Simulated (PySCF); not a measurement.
C4H10N (SMILES CC(C)(C)[NH]), doublet, at a GFN2-xTB geometry. Base run: DF-B3LYP/cc-pVDZ (PySCF).

Input for PySCF:
```python
from pyscf import gto, scf, dft

mol = gto.Mole()
mol.atom = '''
    C     0.190152    1.210247   -0.903000
    C     0.032423    0.042084    0.081521
    C     0.525505   -1.264212   -0.615434
    C    -1.446349   -0.163961    0.454907
    N     0.773886    0.156890    1.262454
    H    -0.401783    1.040118   -1.799228
    H    -0.145686    2.134156   -0.435420
    H     1.233047    1.329205   -1.193558
    H     0.431501   -2.099784    0.071159
    H    -0.080138   -1.443924   -1.499529
    H     1.568251   -1.159588   -0.903888
    H    -1.527983   -0.958470    1.190197
    H    -1.842048    0.749692    0.890919
    H    -2.029092   -0.420899   -0.425610
    H     1.566350    0.786318    1.159818
'''
mol.basis = 'cc-pvdz'
mol.charge = 0
mol.spin = 1
mol.verbose = 4
mol.build()

mf = dft.UKS(mol)
mf.xc = 'b3lyp'
mf = mf.density_fit(auxbasis='def2-universal-jkfit')
mf.kernel()
```

The base run was repeated with changes; each row names its change, and settings that it needs were set with it.

```csv
change,ΔE vs base (mEh),grid points,electrons on the grid
base,0.000,168456,41.00000
grids.level = 7,-0.005,932592,41.00000
grids.prune = dft.gen_grid.treutler_prune,0.001,144376,41.00000
grids.level = 5,-0.005,449432,41.00000
grids.prune = off,0.000,264256,41.00000
grids.level = 4,-0.003,299392,40.99999
grids.level = 0,18.127,11608,40.99170
small_rho_cutoff = 0,0.000,168456,41.00000
grids.level = 2,0.003,109544,40.99998
grids.level = 1,0.103,50560,40.99939
grids.radi_method = gauss_chebyshev,0.001,164712,41.00000
```

Open shells are given as the SCF converged; they aren't shown to be the lowest states, and a large step between rows can be another state.
